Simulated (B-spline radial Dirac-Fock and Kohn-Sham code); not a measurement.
# Photoemission from At at 1150 eV, detector at θ = 54.7°, φ = 0°

System: the At atom, [Xe] 4f14 5d10 6s2 6p5. Level of theory: Dirac-Hartree-Slater photoionisation with a Latter tail; cross sections with all multipoles, angular parameters from the dipole term and its interference with E2; a radial finite-basis atomic code. Thresholds are tabulated edges, those marked * orbital energies of the model. For linearly polarised light dσ/dΩ = σ/(4π) [1 + β P₂(cos θ) + (δ + γ cos²θ) sin θ cos φ], with θ from the polarisation vector and φ the angle between the beam and the projection of the electron momentum on the plane normal to the polarisation. The dipole factor is 1 + βP₂ and the non-dipole term is the rest of the bracket. Open shells are filled statistically over j.

| subshell | threshold (eV) | σ (kb) | β | γ | δ | dipole factor | non-dipole term | dσ/dΩ (kb/sr) |
| --- | --- | --- | --- | --- | --- | --- | --- | --- |
| 4s | 1042.0 | 36.3 | 1.62 | 0.84 | 0.006 | 1.001 | +0.233 | 3.57 |
| 4p1/2 | 886.0 | 31.7 | 0.55 | 0.19 | 0.137 | 1.000 | +0.162 | 2.93 |
| 4p3/2 | 740.0 | 127 | 0.83 | 0.29 | 0.075 | 1.001 | +0.140 | 11.5 |
| 4d3/2 | 533.0 | 184 | 0.61 | 0.18 | 0.048 | 1.001 | +0.089 | 15.9 |
| 4d5/2 | 507.0 | 282 | 0.87 | 0.17 | 0.035 | 1.001 | +0.076 | 24.1 |
| 4f5/2 | 210.0 | 352 | 0.91 | 0.05 | 0.052 | 1.001 | +0.056 | 29.6 |
| 4f7/2 | 210.0 | 459 | 0.93 | 0.05 | 0.053 | 1.001 | +0.057 | 38.7 |
| 5s | 195.0 | 11.9 | 1.76 | 0.56 | 0.001 | 1.002 | +0.154 | 1.10 |
| 5p1/2 | 148.0 | 10.7 | 1.39 | 0.50 | 0.005 | 1.001 | +0.140 | 0.970 |
| 5p3/2 | 115.0 | 31.8 | 1.34 | 0.31 | 0.006 | 1.001 | +0.089 | 2.76 |
| 5d3/2 | 48.54* | 30.0 | 1.05 | 0.08 | 0.000 | 1.001 | +0.021 | 2.44 |
| 5d5/2 | 44.33* | 43.9 | 1.23 | 0.05 | 0.001 | 1.001 | +0.013 | 3.54 |
| 6s | 22.51* | 2.04 | 1.78 | 0.52 | 0.000 | 1.002 | +0.142 | 0.186 |
| 6p1/2 | 11.51* | 1.11 | 1.46 | 0.47 | 0.000 | 1.001 | +0.126 | 0.100 |
| 6p3/2 | 8.17* | 2.71 | 1.38 | 0.29 | 0.002 | 1.001 | +0.080 | 0.233 |

Values without a named source are computed, but for edge energies of neutral atoms, which are taken from tables.
